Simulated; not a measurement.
Consider the formal exchange of groups at the Si–H bond: `N[SiH](N)F` + `CC(=N)CF` → `N[Si](N)(F)CF` + `CC=N`.

Calculated with an electronic-structure code (gas phase, PBE0-D4/def2-TZVP geometries, no zero-point term in ΔE). CCSD(T)/CBS is the MP2 limit (def2-TZVPP, def2-QZVPP) plus CCSD(T) − MP2 in def2-TZVPP, frozen cores. DFT in def2-TZVPP. One conformer a species, not always the lowest.

Question: Is it downhill or uphill in electronic energy at CCSD(T)/CBS, and by how much? (Best estimate.)

Answer: The calculation gave: Uphill: ΔE = +1.1 kcal/mol.

Question: What do these levels give: BLYP-D4, B2PLYP, PBE-QIDH, BLYP, MP2/def2-TZVPP, SCS-MP2/def2-TZVPP? (Best estimate.)

Answer: the program gave: BLYP-D4 -0.4, B2PLYP 1.1, PBE-QIDH 2.0, BLYP 0.2, MP2/def2-TZVPP 2.0, SCS-MP2/def2-TZVPP 1.8 kcal/mol.

Largest T1 diagnostic among the species: 0.012.

At CCSD(T), def2-SVP lies +3.4 kcal/mol from the extrapolated value and def2-TZVPP +0.3 kcal/mol. Leaving LDA and LC-ωPBE aside and taking each functional with its dispersion term where it has one, the values spread over 2.4 kcal/mol, from BLYP-D4 to PBE-QIDH. LDA lies +2.3 kcal/mol from PBE without D4.

Wall-clock times of runs on species here (8 to 12 atoms): BLYP-D4/def2-TZVPP single point (4 runs), 0.85 to 4 s each; PBE0-D4/def2-TZVP vibrational analysis (4 runs), 29 s to 5.9 min each. They ran on 2 to 4 threads of Arm Neoverse N1 (where recorded). Some hosts were shared, so the times are rough. The program was a development build.
